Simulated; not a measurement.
Input (r2SCANh/def2-TZVPD):

Input:
```yaml
crystal:
  periodic: [false, false, false]
  atoms:
    - {symbol: Au, position_ang: [-0.23543893, -0.23089208, -0.20701558]}
    - {symbol: O, position_ang: [1.72881556, 1.35808963, 1.44146641]}
    - {symbol: C, position_ang: [0.79485855, 1.22929287, 0.80374993]}
basis:
  gaussian:
    orbitals: def2-TZVPD
hamiltonian:
  xc: {name: r2SCANh}
magnetization: {spin_polarized: true, initial_magnetization: 1}
output: {forces: true}
```

Output:

```
Functional definition: r2SCANh
integrals: 0.04 GiB planned
726 factors; their error is unknown
mean field: 0.51 GiB planned
mean field evaluation 1: about -6773.6085 eV, gradient 3.0e1 eV
mean field evaluation 2: about -6761.8753 eV, gradient 6.1e1 eV
mean field evaluation 4: about -6777.1147 eV, gradient 3.5e0 eV
mean field evaluation 8: about -6777.1703 eV, gradient 8.8e-2 eV
mean field evaluation 16: about -6777.1881 eV, gradient 1.3e-3 eV
mean field -6777.18806383 eV, -249.0570676028 hartree, gradient 8.4e-5 eV, S^2 0.759987; 0 other end points of the search recorded, 0 dependent functions left out
the calculation of the forces begins
reference -6777.18807974 eV, -249.0570681873 hartree; 17, 16 occupied and 103, 104 virtual orbitals, 726 factors
Total energy: -6777.18807974 eV, -249.0570681873 hartree
Atom 0 at    -0.235439    -0.230892    -0.207016 Å, force     0.306887     0.474143     0.310209 eV/Å
Atom 1 at     1.728816     1.358090     1.441466 Å, force    -0.117643     0.027032    -0.070245 eV/Å
Atom 2 at     0.794859     1.229293     0.803750 Å, force    -0.189244    -0.501175    -0.239964 eV/Å
Dipole moment:    -0.034516     0.105040     0.002028 e Å
```

The spin state was set by rule; other spins were not relaxed.
